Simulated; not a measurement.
Program: an electronic-structure code. Geometries: PBE0-D4/def2-TZVP. ΔE: electronic, gas phase. CCSD(T)/CBS is the MP2 limit (def2-TZVPP, def2-QZVPP) plus CCSD(T) − MP2 in def2-TZVPP, frozen cores. This one scheme is used for every species. Functionals use def2-TZVPP. B3LYP here is the variant with VWN-RPA as its local correlation; programs differ in this. Each species was taken in one conformer, which may not be the lowest.

Consider the ligand exchange at a B–S bond: `B[S][AlH2]` + `C[SiH2]N` → `BN[SiH2]C` + `[AlH2][SH]`.

`B[S][AlH2]`:

```xyz
7

B     0.942   -0.028   -1.224
S     1.227   -0.193    0.533
Al   -0.845    0.014    1.257
H    -0.155    0.142   -1.664
H     1.895   -0.094   -1.939
H    -2.009    0.237    0.216
H    -1.054   -0.076    2.821
```

`C[SiH2]N`:

Z-matrix (Å, degrees):
```
C
Si 1 1.871
H 1 1.093 2 111.2
H 1 1.094 2 110.5 3 119.8
H 1 1.093 2 111.2 3 -120.4
N 2 1.720 1 116.4 3 60.2
H 2 1.489 1 108.4 3 -179.4
H 2 1.489 1 108.4 3 -60.3
H 6 1.007 2 120.7 1 73.7
H 6 1.007 2 120.7 1 -73.5
```

`BN[SiH2]C`:

```xyz
12

B    -0.030   -0.760   -2.068
N    -0.127    0.284   -1.144
Si    0.672    0.386    0.410
C    -0.522    0.128    1.818
H    -0.650   -0.707   -3.092
H     0.675   -1.695   -1.816
H    -0.731    1.054   -1.394
H     1.286    1.737    0.532
H     1.733   -0.650    0.414
H    -0.006    0.216    2.779
H    -1.322    0.872    1.798
H    -0.978   -0.863    1.763
```

`[AlH2][SH]`:

Z-matrix (Å, degrees):
```
Al
S 1 2.181
H 1 1.579 2 116.5
H 1 1.581 2 118.9 3 -180.0
H 2 1.344 1 93.7 3 180.0
```

Task: Is it downhill or uphill in electronic energy at CCSD(T)/CBS, and by how much? (An estimate is asked.)

Result: the program gave: Downhill: ΔE = -14.5 kcal/mol.

Task: What do these levels give: PBE0-D4, revPBE, B3LYP, RPA@PBE/def2-TZVPP, HF/def2-SVP, MP2/CBS(def2)? (Estimate.)

Result: The calculation gave: PBE0-D4 -14.2, revPBE -13.8, B3LYP -15.7, RPA@PBE/def2-TZVPP -15.6, HF/def2-SVP -17.5, MP2/CBS(def2) -13.7 kcal/mol.

Task: What do rigid-rotor, harmonic-oscillator terms from PBE0-D4/def2-TZVP frequencies (298.15 K, 1 bar) make of the CCSD(T)/CBS value? (An estimate is asked.)

Result: The calculation gave: ΔZPE = -0.2 kcal/mol, ΔH = -15.1 kcal/mol, ΔS = -9 J/(mol·K), ΔG = -14.5 kcal/mol. Modes under 50 cm⁻¹ make the entropy rough.

Largest T1 diagnostic among the species: 0.014.

At CCSD(T), def2-SVP lies −3.6 kcal/mol from the extrapolated value and def2-TZVPP −0.7 kcal/mol. Leaving LDA and LC-ωPBE aside and taking each functional with its dispersion term where it has one, the values, not all of them listed here, spread over 2.5 kcal/mol, from CAM-B3LYP-D4 to revPBE-D4. LDA lies −1.5 kcal/mol from PBE without D4.

Wall-clock times of runs on species here (5 to 12 atoms): CCSD(T)/def2-SVP single point (4 runs), 0.5 to 7.5 s each on 2 threads; PBE-D4/def2-TZVPP single point (4 runs), 1.6 to 4.6 s each on 2 threads; CAM-B3LYP-D4/def2-TZVPP single point (4 runs), 2 to 5.5 s each on 2 threads; CCSD(T)/def2-TZVPP single point (4 runs), 3.9 to 50 s each on 2 threads, plus one NVIDIA H100 GPU for one of the runs; PBE0-D4/def2-TZVP relaxation (4 runs), 9 to 37 s each on 2 threads; PBE0-D4/def2-TZVP vibrational analysis (4 runs), 32 s to 3.8 min each on 2 threads. The processor was Arm Neoverse V1 (where recorded). Some hosts and some GPUs were shared, and the program was a development build.
